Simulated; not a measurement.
Molecule: CH3N, charge 0, multiplicity 1. SMILES: N=C
Geometry: optimised at B3LYP-D3(BJ)/def2-TZVP.

Property: vertical ionisation energy (to the doublet state of charge +1; each state is the SCF solution reached for its spin; the UHF <S^2> is 0.88 for the doublet (pure: 0.75)), in eV. Valence correlation only, unless marked. UHF or UKS for open shells. No spin-orbit coupling. Non-relativistic. CBS(X,Y): correlation extrapolated as X^-3; Hartree-Fock from the larger set.

| level | program | vertical ionisation energy (eV) |
|---|---|---|
| SVWN5/def2-TZVPD | unnamed code | 10.62 |
| r2SCAN/def2-TZVPD | unnamed code | ? |
| B3LYP/def2-TZVPD | unnamed code | 10.64 |
| wB97M-V/def2-TZVPD | unnamed code | 10.64 |
| SCS-MP2/aug-cc-pVDZ | unnamed code | ? |
| SCS-MP2/def2-SVPD | unnamed code | 10.81 |
| SCS-MP2/def2-TZVPPD | unnamed code | 11.00 |
| CCSD/aug-cc-pVDZ | unnamed code | 10.47 |
| CCSD/aug-cc-pVTZ | unnamed code | 10.59 |
| CCSD/def2-TZVPPD | unnamed code | 10.57 |
| CCSD(T)/CBS(def2-TZVPPD,def2-QZVPPD) | unnamed code | ? |

Problem. Some entries are withheld; supply them.

Solution. 
- r2SCAN/def2-TZVPD, vertical ionisation energy (eV): 10.43
- SCS-MP2/aug-cc-pVDZ, vertical ionisation energy (eV): 10.85
- CCSD(T)/CBS(def2-TZVPPD,def2-QZVPPD), vertical ionisation energy (eV): 10.73
